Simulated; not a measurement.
Consider the redistribution: `C=C(S)[SiH2][SiH3]` + `[F][GeH3]` → `F[SiH2][SiH3]` + `C=[C](S)[GeH3]`.

Isolated molecules relaxed with PBE0-D4/def2-TZVP; ΔE leaves out vibrations. CBS: MP2 limit from def2 TZ/QZ plus the TZ coupled-cluster correction, frozen cores. For Ge outer-core shells are correlated without core-valence functions, which leaves a few kJ/mol of doubt a bond. Scalar relativity is left out up to krypton. One conformer a species, not always the lowest.

```csv
species,MP2/def2-TZVPP energy (Eh)
`C=C(S)[SiH2][SiH3]`,-1056.57673
`[F][GeH3]`,-2177.14202
`F[SiH2][SiH3]`,-680.83948
`C=[C](S)[GeH3]`,-2552.90044
```

Problem. Work out ΔE.

Solution. ΔE = (-680.83948) + (-2552.90044) − (-1056.57673) − (-2177.14202) = -0.02117 Eh = -13.3 kcal/mol. CCSD(T)/CBS gives -14.2 kcal/mol.

Largest T1 diagnostic among the species: 0.013.

The D4 term adds +1.2 kcal/mol with B3LYP and +0.8 kcal/mol with PBE0; it sums over pairs of atoms, weighted by their polarisabilities, and B3LYP, whose exchange is more repulsive, gets the larger term.

B3LYP here is the variant with VWN-RPA as its local correlation; programs differ in this.

Wall times of runs on species here (5 to 13 atoms): PBE0-D4/def2-TZVPP single point (4 runs), 1.6 to 5.5 s each; CCSD(T)/def2-TZVPP single point (4 runs), 13 s to 4.7 min each. They ran on 2 to 4 threads of Arm Neoverse V1 or Arm Neoverse V2 (where recorded). Some hosts were shared with other jobs. The program was a development build.
